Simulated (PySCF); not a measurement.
C4H5, doublet, at a GFN2-xTB geometry, with bond 8-3 at 2.4 times its length. Base run: CASSCF(5,4)/6-31G* (PySCF).

PySCF was given this input:
```python
from pyscf import gto, scf, mcscf
import numpy

mol = gto.M(
    atom='''
C    -0.004161    0.006410    0.418625
C    -0.002093   -0.803829   -0.823336
C     0.018426    0.691366   -0.931558
C    -0.016515    0.039816    1.679741
H    -0.913340   -1.326673   -1.078227
H     0.900249   -1.350230   -1.059838
H     0.937302    1.183945   -1.212994
H    -2.141283    1.930253   -1.651263
H    -0.016700    0.682813    2.521659
''',
    basis='6-31g*',
    charge=0,
    spin=1,
    verbose=4,
)

mf = scf.ROHF(mol)
mf.kernel()
mc = mcscf.CASSCF(mf, 4, 5)
mc.fix_spin_(ss=0.75)
mc.kernel()
occ = numpy.linalg.eigvalsh(mc.fcisolver.make_rdm1(mc.ci, mc.ncas, mc.nelecas))[::-1]
ss = mc.fcisolver.spin_square(mc.ci, mc.ncas, mc.nelecas)[0]
print('natural occupations', occ.round(4), ' <S^2>', round(ss, 4))
```

Each row names what was changed in the base input (with any setting that the change needs).

```tsv
change	ΔE vs base (mEh)	natural occupations	<S^2> of the state	core-seconds (rough)
base	0.000	2.00 1.48 1.00 0.52	0.75	10
orbitals = fixed (CASCI); correction = SC-NEVPT2	-479.6	1.99 1.58 1.01 0.42	0.75	1
active space = 9 electrons, 8 orbitals	[?]	[?]	0.75	20
active space = 5 electrons, 7 orbitals	[?]	[?]	0.75	8
active space = 3 electrons, 5 orbitals	-0.685	1.48 1.00 0.52 0.00 0.00	0.75	6
conv_tol = 1e-5	0.003	2.00 1.48 1.00 0.52	0.75	7
correction = SC-NEVPT2	-470.6	2.00 1.48 1.00 0.52	0.75	10
solver = newton	0.000	2.00 1.48 1.00 0.52	0.75	8
active space = 7 electrons, 5 orbitals	-0.892	2.00 2.00 1.48 1.00 0.52	0.75	8
orbitals = fixed (CASCI)	[?]	1.99 1.58 1.01 0.42	0.75	1
fix_spin_ = off	0.000	2.00 1.48 1.00 0.52	0.75	10
```

Complete the blanks.


- active space = 9 electrons, 8 orbitals, ΔE vs base (mEh): -53.126
- active space = 9 electrons, 8 orbitals, natural occupations: 1.99 1.97 1.92 1.48 1.01 0.52 0.08 0.02
- active space = 5 electrons, 7 orbitals, ΔE vs base (mEh): -35.593
- active space = 5 electrons, 7 orbitals, natural occupations: 1.92 1.48 1.00 0.52 0.07 0.00 0.00
- orbitals = fixed (CASCI), ΔE vs base (mEh): 36.263

Active orbitals are taken around the Fermi level unless the row says otherwise; CASSCF can end in different local minima, and two programs can end on different orbitals. State-averaged rows give the lowest state.

Open shells are given as the SCF converged; they aren't shown to be the lowest states, and a large step between rows can be another state.
